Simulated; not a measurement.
Reactions of CH₃FMoO₂S (`C[O][Mo](=[O])([F])=[S]`).

Isolated molecules relaxed with PBE0-D4/def2-TZVP; ΔE leaves out vibrations. CBS: MP2 limit from def2 TZ/QZ plus the TZ coupled-cluster correction, frozen cores. This one scheme is used for every species. DFT in def2-TZVPP. Triplets are unrestricted, without spin–orbit coupling. def2 core potentials past Kr. For Mo outer-core shells are correlated without core-valence functions, which leaves a few kJ/mol of doubt a bond. Each species was taken in one conformer, which may not be the lowest.

| reaction | r2SCAN-D4 (kJ/mol) | CCSD(T)/CBS(def2) (kJ/mol) |
| --- | --- | --- |
| `C[O][Mo](=[O])([F])=[S]` + H₂O → `C[O][Mo](=[O])([OH])=[S]` + H–F | 31 | 25 |
| `C[O][Mo](=[O])([F])=[S]` + CH₄ → `[CH3][Mo](=[O])([F])=[S]` + CH₃OH | 133 | 115 |
| `C[O][Mo](=[O])([F])=[S]` + NH₃ → `[NH2][Mo](=[O])([F])=[S]` + CH₃OH | 40 | 35 |
| `C[O][Mo](=[O])([F])=[S]` + HCl → `C[O][Mo](=[O])(=[S])[Cl]` + H–F | -4 | -22 |
| `C[O][Mo](=[O])([F])=[S]` + H₂O → `[O]=[Mo]([OH])([F])=[S]` + CH₃OH | 20 | 26 |
| `C[O][Mo](=[O])([F])=[S]` → `[CH2]` (triplet) + `[O]=[Mo]([OH])([F])=[S]` | 378 | 400 |
| `C[O][Mo](=[O])([F])=[S]` + HCl → `[O]=[Mo]([F])(=[S])[Cl]` + CH₃OH | -8 | -12 |
| `C[O][Mo](=[O])([F])=[S]` + `O[SiH2]O[SiH](O)O` → `CO[SiH2]O[SiH](O)O` + `[O]=[Mo]([OH])([F])=[S]` | 18 | 20 |
| `C[O][Mo](=[O])([F])=[S]` + `[OH][Al]([OH])[SiH3]` → `C[O][Al]([OH])[SiH3]` + `[O]=[Mo]([OH])([F])=[S]` | 21 | 25 |
| `C[O][Mo](=[O])([F])=[S]` + H–F → `[O]=[Mo]([F])([F])=[S]` + CH₃OH | -4 | 9 |

Largest T1 diagnostic: 0.025, for `[CH3][Mo](=[O])([F])=[S]`, so its coupled-cluster energy is less sure.

Wall times of runs on species here (2 to 15 atoms): PBE0-D4/def2-TZVPP single point (19 runs), 0.15 to 16 s each on 2 to 4 threads, plus one NVIDIA H100 GPU for 2 of the runs; PBE0-D4/def2-TZVP vibrational analysis (17 runs), 0.8 s to 3.5 min each on 2 to 4 threads. They ran on various AMD EPYC, Arm Neoverse and Intel Xeon processors (where recorded). Some hosts and some GPUs were shared with other jobs. The program was a development build.
